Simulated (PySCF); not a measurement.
H2AlO2 (SMILES [OH][Al][OH]), doublet, at a GFN2-xTB geometry (such geometries of metal compounds can be far from the true shape) (the spin is typed, not shown lowest).

Here is a job for PySCF.
```python
from pyscf import gto, scf, cc

mol = gto.M(
    atom='''
Al    0.003538   -0.259453   -0.046329
O     1.198065    0.358643   -1.018353
H     1.869873    0.760158   -1.556063
O    -1.202305   -0.047685    1.073878
H    -1.881945    0.125060    1.714130
''',
    basis='6-31g*',
    charge=0,
    spin=1,
    verbose=4,
)

mf = scf.UHF(mol)
mf.kernel()

mycc = cc.CCSD(mf, frozen=8)
mycc.kernel()
print('E(CCSD) = %.10f' % mycc.e_tot)
```

What does this run give for the number of basis functions, MP2 correlation energy, SCF-reference Mulliken (on the basis functions themselves) charges in atom order, SCF-reference <S^2>, coupled-cluster correlation energy (without the perturbative part)?


The number of basis functions is 50 and the MP2 correlation energy is -0.3476 Eh. The SCF-reference Mulliken (on the basis functions themselves) charges in atom order comes out as Al1 0.97, O2 -0.95, H3 0.47, O4 -0.95, H5 0.47 and the SCF-reference <S^2> is 0.753. The coupled-cluster correlation energy (without the perturbative part) comes out as -0.3562 Eh.

With `frozen=8`, one valence orbital of O 2s character is frozen besides the seven core orbitals, so both correlation energies miss part of the valence correlation.

These values belong to the state on which the SCF converged, which isn't shown to be the lowest.
